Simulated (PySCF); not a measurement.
BiCl₂ (SMILES [Cl][Bi+][Cl]), charge +1, singlet, geometry from GFN2-xTB (such geometries of metal compounds can be far from the true shape) (core potentials on Bi).

The PySCF input:
```python
from pyscf import gto, scf, mcscf, mrpt
import numpy

mol = gto.M(
    atom='''
Bi    0.30241165    0.06957702    0.36408740
Cl    0.54943224    0.17443041   -2.02413652
Cl   -2.02591265   -0.51412999    0.24653333
''',
    basis='def2-svp',
    ecp={'Bi': 'def2-svp'},
    charge=1,
    verbose=4,
)

mf = scf.RHF(mol)
mf.kernel()
mc = mcscf.CASSCF(mf, 3, 2)
mc.fix_spin_(ss=0.0)
mc.kernel()
occ = numpy.linalg.eigvalsh(mc.fcisolver.make_rdm1(mc.ci, mc.ncas, mc.nelecas))[::-1]
ss = mc.fcisolver.spin_square(mc.ci, mc.ncas, mc.nelecas)[0]
print('natural occupations', occ.round(4), ' <S^2>', round(ss, 4))
e2 = mrpt.NEVPT(mc).kernel()
print('E(NEVPT2) = %.10f' % (mc.e_tot + e2))
```

### Question
What does this run give for the NEVPT2 correction, number of basis functions, SCF-reference HOMO-LUMO gap, nuclear repulsion energy, natural occupations of the active orbitals, SCF-reference Mulliken (on the basis functions themselves) charges in atom order?

### Answer

NEVPT2 correction: -0.3682 Eh
number of basis functions: 62
SCF-reference HOMO-LUMO gap: 9.92 eV
nuclear repulsion energy: 215.8629 Eh
natural occupations of the active orbitals: 1.97, 0.02, 0.01
SCF-reference Mulliken (on the basis functions themselves) charges in atom order: Bi1 1.43, Cl2 -0.22, Cl3 -0.22
